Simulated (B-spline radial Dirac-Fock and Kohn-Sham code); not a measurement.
**X-ray scattering factor of Am⁹²⁺**

System: americium as Am⁹²⁺ in the configuration [He] 2s1.

Method: relativistic Hartree-Fock (Dirac-Fock) wave functions, averaged over the configuration. Computed with a B-spline atomic structure program. f₀ is the Fourier transform of the spherical electron density, S the Waller-Hartree incoherent function, and s = sin θ/λ.

```
s (Å⁻¹)     f₀      S
      0  3.000  0.000
   0.05  3.000  0.000
    0.1  3.000  0.001
   0.15  2.999  0.001
    0.2  2.999  0.002
   0.25  2.998  0.003
    0.3  2.998  0.005
   0.35  2.997  0.007
    0.4  2.996  0.009
   0.45  2.994  0.011
    0.5  2.993  0.014
    0.6  2.990  0.019
    0.7  2.987  0.026
    0.8  2.983  0.034
    0.9  2.978  0.043
      1  2.973  0.053
    1.1  2.967  0.064
    1.2  2.961  0.076
    1.4  2.948  0.103
    1.6  2.932  0.132
    1.8  2.915  0.165
      2  2.896  0.200
    2.5  2.841  0.299
      3  2.777  0.408
    3.5  2.707  0.521
      4  2.631  0.635
      5  2.472  0.851
      6  2.313  1.037
```

f₀ starts at the number of electrons, 3. The sum of ⟨r²⟩ over the electrons is 0.003703 bohr².
